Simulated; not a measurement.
AlClGeH$_{4}$. Charge 0, multiplicity 1. The bonds changed during the relaxation, so this is another structure than the one it started from.

Z-matrix (Å, degrees):
```
Al
Cl 1 2.343
Ge 1 2.464 2 59.5
H 1 1.578 2 109.4 3 -108.6
H 1 1.578 2 109.4 3 108.6
H 3 1.546 1 125.8 2 -78.2
H 3 1.546 1 125.8 2 78.2
```

List the harmonic frequencies (cm⁻¹, unscaled) at PBE0-D4/def2-TZVP. (An estimate is asked.)

The calculation gave: 180, 275, 287, 373, 411, 455, 531, 576, 655, 728, 888, 1942, 1960, 2107, 2124.

Is this a minimum?

Yes, all 15 modes are real.

Give the ideal-gas thermochemistry at 298.15 K and 1 bar (rigid rotor, harmonic oscillator; point group Cs, symmetry number 1).

Zero-point energy 80.7 kJ/mol; H(298) − E = 98.6 kJ/mol; entropy 324.3 J/(mol·K), of which translation 170.4, rotation 112.0, vibration 42.0; G(298) − E = 1.9 kJ/mol.

Wall times of runs on this molecule (7 atoms): PBE0-D4/def2-TZVP relaxation, 21 s; PBE0-D4/def2-TZVP vibrational analysis, 92 s. They ran on 4 threads (processor not recorded). The program was a development build.
